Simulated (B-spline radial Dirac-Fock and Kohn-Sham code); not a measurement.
## Binding energies of Db³¹⁺ at several levels of theory

System: dubnium as Db³¹⁺, configuration [Xe] 4f14 5d6 (predicted ground configuration).

The density-functional columns are spherical, spin-unpolarised Dirac-Kohn-Sham results without Breit or QED terms: −ε is minus the orbital energy of the initial state and ΔSCF the difference of two total energies. The reference in the last column comes from Dirac-Fock ΔSCF + Breit + QED. All numbers are from a radial finite-basis atomic code, in eV; a selection of levels is shown. For the 1s level of heavy atoms much of the gap between ΔSCF and the reference is the Breit and QED part, -1186.5 eV here; for other levels the error of the functional can be larger.

| level | LDA −ε | LDA ΔSCF | Dirac-Fock |
| --- | --- | --- | --- |
| 1s | 161881.9 | 162874.2 | 161669.6 |
| 2s | 32636.1 | 32844.2 | 32830.6 |
| 2p1/2 | 31724.8 | 31999.8 | 31811.9 |
| 2p3/2 | 24161.3 | 24356.8 | 24336.4 |
| 3s | 9246.9 | 9320.0 | 9394.7 |
| 3p1/2 | 8812.1 | 8891.4 | 8926.8 |
| 3p3/2 | 7007.7 | 7073.8 | 7129.8 |
| 3d3/2 | 6323.8 | 6401.6 | 6418.9 |
| 3d5/2 | 5991.3 | 6065.0 | 6091.3 |
| 4s | 3172.5 | 3210.7 | 3266.4 |
| 4p1/2 | 2965.4 | 3004.1 | 3045.6 |
| 4p3/2 | 2458.1 | 2492.7 | 2536.9 |
| 4d3/2 | 2132.7 | 2168.1 | 2194.3 |
| 4d5/2 | 2044.8 | 2079.1 | 2106.1 |
| 4f5/2 | 1618.2 | 1654.9 | 1656.7 |
| 4f7/2 | 1592.7 | 1628.9 | 1632.0 |
| 5s | 1384.6 | 1407.1 | 1419.3 |
| 5p1/2 | 1292.7 | 1314.8 | 1317.5 |
| 5p3/2 | 1135.3 | 1155.3 | 1161.5 |
| 5d | 978.9 | 998.0 | 995.7 |

Values without a named source are computed, but for edge energies of neutral atoms, which are taken from tables.
